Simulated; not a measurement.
Two isomers of CH9NOSi2: A = `NC([SiH3])[SiH2]O`, B = `CN([SiH3])[SiH2]O`.

Gas-phase electronic energies from the program, PBE0-D4/def2-TZVP geometries. CCSD(T)/CBS adds triple-zeta CCSD(T) − MP2 to the extrapolated MP2 energy (def2 sets, frozen cores). DFT in def2-TZVPP. B3LYP here is the variant with VWN-RPA as its local correlation; programs differ in this. Each species was taken in one conformer, which may not be the lowest.

Problem. Which is lower in electronic energy at CCSD(T)/CBS, and by how much? (An estimate is asked.)

Solution. The program gave: B, by 32.0 kcal/mol.

Problem. Give E(B) − E(A) in kcal/mol with B2PLYP, B3LYP-D4, HF/def2-TZVPP, MP2/def2-TZVPP, r2SCAN-D4, PBE-D4, CCSD/def2-TZVPP. (Best estimate.)

Solution. The program gave: B2PLYP -32.7, B3LYP-D4 -31.9, HF/def2-TZVPP -36.1, MP2/def2-TZVPP -33.3, r2SCAN-D4 -30.6, PBE-D4 -27.8, CCSD/def2-TZVPP -32.7. None reverses the order clearly.

Largest T1 diagnostic: 0.011.

In def2-TZVPP, CCSD(T) changes the Hartree–Fock value by +3.9 kcal/mol (the triples alone add +0.5 kcal/mol) and MP2 changes it by +2.8 kcal/mol. From PBE to PBE0 (25 % exact exchange), in def2-TZVPP and without D4, E(B) − E(A) moves by −1.6 kcal/mol.

Wall times of runs on species here: CCSD(T)/def2-TZVPP single point (2 runs), 11 s to 18 min each. They ran on 2 to 4 threads of AMD EPYC 7R13 or Arm Neoverse V2, plus one NVIDIA H100 GPU for one of the runs. Shared hosts and GPUs; development build.
